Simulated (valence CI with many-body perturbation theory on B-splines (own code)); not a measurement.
Values are calculated unless marked as measured or tabulated.
**Fl82+: what each term of the Hamiltonian does**

Level of theory: valence CI with perturbative core correlation (CI+MBPT): four valence electrons over a frozen Dirac-Fock core [Ar] 3d10, radial functions for each j: 11 s, 11 p, 9 d, 7 f, 5 g, 2 h, 1 i, with the one-electron correlation potential Σ1 (screened to all orders), the two-electron term Σ2, the three-electron term Σ3, Breit, model QED; selected single and double excitations, second order for the rest (own B-spline code, finite nucleus).

The last digits are not significant, and no measured levels were compared; by estimate large intervals hold to a few tenths of a per cent, small ones and those within an open d or f shell to about a per cent. The start configuration was taken from a lighter ion of the sequence.

Each rung adds one term. CI alone is the Dirac-Coulomb CI over the frozen core; QED comes last and gives the full result, which names the levels. Energies are above (4s^2 4p1/2^2) J=0 on the same rung, in × 10³ cm⁻¹.

Levels are named by their leading jj configuration (3d3/2^4 stands for four electrons in 3d with j = 3/2), which in mixed levels can hold well under half, so a name can repeat and another be missing. Letters in brackets count levels of one name in rising energy.

| Level | CI alone | Σ1 | Σ2 | Σ3 | Breit | QED | Full |
| --- | --- | --- | --- | --- | --- | --- | --- |
| (4s^2 4p1/2 4p3/2) J=1 | 8596.3 | +7.96 | +5.90 | +0.33 | -94.21 | -0.25 | 8516.0 |
| (4s^2 4p1/2 4p3/2) J=2 | 8654.4 | +7.95 | +5.34 | +0.18 | -96.15 | -0.28 | 8571.4 |
| (4s 4p1/2^2 4p3/2) J=2 | 10332 | +5.14 | +5.09 | +0.69 | -39.95 | -50.54 | 10253 |
| (4s 4p1/2^2 4p3/2) J=1 | 10537 | +5.09 | -0.68 | +0.37 | -41.17 | -48.94 | 10452 |
| (4s^2 4p1/2 4d3/2) J=2 | 11065 | +3.83 | +3.91 | +0.40 | -97.53 | -18.49 | 10958 |
| (4s^2 4p1/2 4d3/2) J=1 | 11366 | +3.96 | -8.01 | -0.07 | -93.79 | -20.05 | 11249 |
| (4s^2 4p1/2 4d5/2) J=2 | 12738 | +6.46 | -2.65 | +0.26 | -116.95 | -15.69 | 12609 |
| (4s^2 4p1/2 4d5/2) J=3 | 12761 | +6.47 | -1.48 | +0.13 | -120.23 | -15.52 | 12630 |
| (4s 4p1/2^2 4d3/2) J=1 | 12816 | +1.02 | +2.32 | +0.66 | -37.87 | -68.87 | 12714 |
| (4s 4p1/2^2 4d3/2) J=2 | 12883 | +1.04 | +1.85 | +0.47 | -40.12 | -68.76 | 12777 |
| (4s 4p1/2^2 4d5/2) J=3 | 14455 | +3.69 | -2.26 | +0.66 | -64.03 | -65.46 | 14328 |
| (4s 4p1/2^2 4d5/2) J=2 | 14574 | +3.66 | -4.03 | +0.25 | -61.13 | -65.74 | 14447 |
| (4s^2 4p1/2 4f5/2) J=3 | 15302 | +5.41 | -1.87 | -0.92 | -129.86 | -19.67 | 15155 |
| (4s^2 4p1/2 4f5/2) J=2 | 15405 | +5.41 | -2.38 | -1.33 | -126.09 | -19.91 | 15260 |
| (4s^2 4p1/2 4f7/2) J=3 | 15860 | +7.39 | -2.66 | -1.24 | -140.08 | -18.51 | 15705 |
| (4s^2 4p1/2 4f7/2) J=4 | 15871 | +7.43 | -1.15 | -1.33 | -145.08 | -17.98 | 15713 |
| (4s 4p1/2^2 4f5/2) J=2 | 17060 | +2.60 | -3.82 | -0.80 | -69.89 | -70.04 | 16918 |
| (4s 4p1/2^2 4f5/2) J=3 | 17089 | +2.62 | -3.22 | -0.96 | -72.22 | -70.08 | 16945 |
| (4s^2 4p3/2^2) J=2 | 17305 | +15.89 | +10.61 | +0.26 | -187.61 | -0.84 | 17143 |
| (4s^2 4p3/2^2) J=0 | 17436 | +15.90 | +9.42 | +0.04 | -185.07 | -0.86 | 17275 |
| (4s 4p1/2^2 4f7/2) J=4 | 17593 | +4.61 | -2.96 | -0.99 | -87.30 | -68.44 | 17438 |
| (4s 4p1/2^2 4f7/2) J=3 | 17652 | +4.60 | -2.80 | -1.32 | -84.96 | -68.49 | 17499 |
| (4s 4p1/2 4p3/2^2) J=2 [a] | 18838 | +13.07 | +13.62 | +0.92 | -133.08 | -50.64 | 18682 |
| (4s 4p1/2 4p3/2^2) J=3 | 18990 | +13.08 | +10.33 | +0.69 | -137.21 | -50.67 | 18826 |
| (4s 4p1/2 4p3/2^2) J=0 | 19052 | +13.03 | +11.19 | +0.55 | -132.20 | -49.58 | 18895 |
| (4s 4p1/2 4p3/2^2) J=1 [a] | 19191 | +13.06 | +4.83 | +0.40 | -134.69 | -49.86 | 19025 |
| (4s 4p1/2 4p3/2^2) J=2 [b] | 19199 | +13.02 | +4.28 | +0.43 | -137.97 | -48.79 | 19030 |
| (4s 4p1/2 4p3/2^2) J=1 [b] | 19224 | +13.12 | +2.19 | +0.44 | -133.11 | -50.83 | 19055 |
| (4s^2 4p3/2 4d3/2) J=2 | 19916 | +11.92 | -0.64 | +0.23 | -186.91 | -21.45 | 19719 |
| (4s^2 4p3/2 4d3/2) J=3 | 19934 | +11.82 | +2.26 | +0.22 | -192.23 | -19.17 | 19737 |
| (4s^2 4p3/2 4d3/2) J=0 | 19942 | +11.88 | +0.64 | +0.33 | -185.16 | -20.39 | 19749 |

The middle columns are the shifts that each term adds.

How does the ionisation energy move along the ladder, and which term matters most?

CI alone 8099.3, + Σ1 8102.2, + Σ2 8103.4, + Σ3 8103.2, + Breit 8083.8, + QED 8081.8 eV. The largest step is Breit, -19.4 eV.

The run behind this took 3.8 min of wall time on one thread of Arm Neoverse V1. The host was shared with other jobs, which can slow a run.
